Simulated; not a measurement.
Species: Rf III. Configuration: [Rn] 5f14 7s2. All-electron calculation, scalar-relativistic Kohn-Sham, B86b exchange with PBE correlation, spin-polarised, spherical densities, point nucleus. Program: a radial shooting solver on a logarithmic mesh with Libxc functionals.

Unscreened Slater integrals over Kohn-Sham orbitals (eV). They are taken over the spin-up orbitals.

integral,value
"F0(7s,7s)",8.6861
"F0(7s,5f)",10.980
"G3(7s,5f)",0.57695
"F0(7s,6p)",10.483
"G1(7s,6p)",1.2569
"F0(7s,6s)",10.786
"G0(7s,6s)",0.46101
"F0(5f,5f)",26.433
"F2(5f,5f)",13.185
"F4(5f,5f)",8.6536
"F6(5f,5f)",6.3738
"F0(5f,6p)",19.658
"F2(5f,6p)",8.2394
"G2(5f,6p)",4.8278
"G4(5f,6p)",3.6442
"F0(5f,6s)",23.255
"G3(5f,6s)",6.8279
"F0(6p,6p)",16.996
"F2(6p,6p)",9.3029
"F0(6p,6s)",18.759
"G1(6p,6s)",11.202
"F0(6s,6s)",21.532

Time and hardware: the calculation behind this took 0.42 s of wall time on one thread (processor not recorded).
